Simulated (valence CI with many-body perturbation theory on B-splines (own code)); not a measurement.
Which ion has this spectrum?

A relativistic CI+MBPT calculation for an atom or ion with 5 electrons gives these levels (eV):

| J | Parity | E | g |
| --- | --- | --- | --- |
| 1/2 | odd | 0 | 0.54 |
| 1/2 | even | 515 | 1.90 |
| 3/2 | odd | 9344 | 1.25 |
| 3/2 | even | 9687 | 1.56 |
| 5/2 | even | 9725 | 1.24 |
| 3/2 | even | 9867 | 0.93 |
| 1/2 | even | 9872 | 1.27 |
| 3/2 | odd | 10385 | 1.26 |
| 5/2 | even | 19060 | 1.37 |
| 1/2 | even | 19254 | 1.87 |
| 3/2 | even | 19256 | 1.13 |
| 3/2 | odd | 19633 | 1.40 |
| 5/2 | odd | 19646 | 1.11 |
| 1/2 | odd | 19756 | 0.54 |

The energies are calculated, and their last digits are not significant.

Task: Which is it?
A. Hs103+
B. Rg106+
C. Db100+
D. Bh102+

Result: A. Hs103+, ground level (2s^2 2p1/2) J=1/2.

Time and hardware: the calculation behind this took 2.7 min of wall time on one thread of Intel Xeon Platinum 8259CL (Skylake/Cascade Lake). The host was shared with other jobs, which can slow a run.
